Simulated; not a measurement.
Reactions of `CC(C)I`.

Program: an electronic-structure code. Geometries: PBE0-D4/def2-TZVP. ΔE: electronic, gas phase. CCSD(T)/CBS is the MP2 limit (def2-TZVPP, def2-QZVPP) plus CCSD(T) − MP2 in def2-TZVPP, frozen cores. Functionals use def2-TZVPP. Elements past krypton have def2 core potentials. For Ga, Ge, I, Se outer-core shells are correlated without core-valence functions, which leaves a few kJ/mol of doubt a bond. Scalar relativity is left out up to krypton. One conformer a species, not always the lowest.

```csv
reaction,PBE0-D4 (kJ/mol),CCSD(T)/CBS(def2) (kJ/mol)
`CC(C)I` + `NCS[SiH3]` → `CNCS[SiH3]` + `CCI`,19,25
`CC(C)I` + `CCCOC` → `CCCOCC` + `CCI`,0,2
`CC(C)I` + `[F][Ga]([F])[SeH]` → `C[Se][Ga]([F])[F]` + `CCI`,13,15
`CC(C)I` + `[OH][GeH2][F]` → `CC(C)[O][GeH2][F]` + HI,32,38
`CC(C)I` + `FC1N[SiH2]1` → `CN1[SiH2]C1F` + `CCI`,27,33
```

Largest T1 diagnostic: 0.013, for `FC1N[SiH2]1`.

Wall times of runs on species here: PBE0-D4/def2-TZVP vibrational analysis (10 runs), 3.6 s to 3.6 min each. They ran on 2 to 4 threads of various AMD EPYC, Arm Neoverse and Intel Xeon processors (where recorded), plus one NVIDIA H100 GPU for one of the runs. Some shared hosts and GPUs; development build.
